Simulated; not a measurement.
Reactions of `[CH3][GeH2][SeH]`.

Calculated with an electronic-structure code (gas phase, PBE0-D4/def2-TZVP geometries, no zero-point term in ΔE). CCSD(T)/CBS is the MP2 limit (def2-TZVPP, def2-QZVPP) plus CCSD(T) − MP2 in def2-TZVPP, frozen cores. This one scheme is used for every species, atoms too. DFT in def2-TZVPP. No spin–orbit coupling; open shells (•) take unrestricted orbitals. Spin–orbit coupling would lower the free atoms: a little for F. For Ge, Se outer-core shells are correlated without core-valence functions, so the limit isn't a true one: a few kJ/mol of doubt a bond, and 10 to 20 or more in all where bonds break to atoms. Scalar relativity is left out up to krypton. One conformer a species, not always the lowest.

| reaction | CCSD(T)/CBS(def2) (kcal/mol) |
| --- | --- |
| `[CH3][GeH2][SeH]` + `[OH][GeH2][SH]` → `[OH][GeH]([SH])[SeH]` + `[CH3][GeH3]` | -0.8 |
| `[CH3][GeH2][SeH]` + `OCF` → `OC(F)[SeH]` + `[CH3][GeH3]` | 25.7 |
| `[CH3][GeH2][SeH]` + `C=CCCCC` → `C=CCCCCC` + `[GeH3][SeH]` | 9.2 |
| `[CH3][GeH2][SeH]` + F• → `[CH3][GeH][SeH]`• + H–F | ? |
| `[CH3][GeH2][SeH]` → `[CH3][GeH][SeH]`• + H• | ? |
| `[CH3][GeH2][SeH]` + `CNC` → `CNC[SeH]` + `[CH3][GeH3]` | ? |
| `[CH3][GeH2][SeH]` + `[OH]`• → `[CH3][GeH][SeH]`• + H₂O | -38.0 |
| `[CH3][GeH2][SeH]` + `N=C[SiH3]` → `N=C([SiH3])[SeH]` + `[CH3][GeH3]` | 18.3 |
| `[CH3][GeH2][SeH]` + `C1[SiH2]S1` → `CC1[SiH2]S1` + `[GeH3][SeH]` | 7.8 |
| `[CH3][GeH2][SeH]` + `[CH3][AlH][SiH3]` → `[CH3][AlH][SiH2][SeH]` + `[CH3][GeH3]` | -0.5 |

Fill in the missing values. (Estimate.)

Computed: `[CH3][GeH2][SeH]` + F• → `[CH3][GeH][SeH]`• + H–F: -53.9 kcal/mol; `[CH3][GeH2][SeH]` → `[CH3][GeH][SeH]`• + H•: +88.5 kcal/mol; `[CH3][GeH2][SeH]` + `CNC` → `CNC[SeH]` + `[CH3][GeH3]`: +25.2 kcal/mol.

Largest T1 diagnostic: 0.012, for `N=C[SiH3]`.

Wall times of runs on species here (2 to 11 atoms): CCSD(T)/def2-QZVPP single point (3 runs), 0.75 to 2.7 s each on 2 threads; PBE0-D4/def2-TZVP vibrational analysis (17 runs), 0.8 s to 5.5 min each on 2 to 4 threads. They ran on various AMD EPYC and Arm Neoverse processors (where recorded). Some hosts were shared with other jobs. The program was a development build.
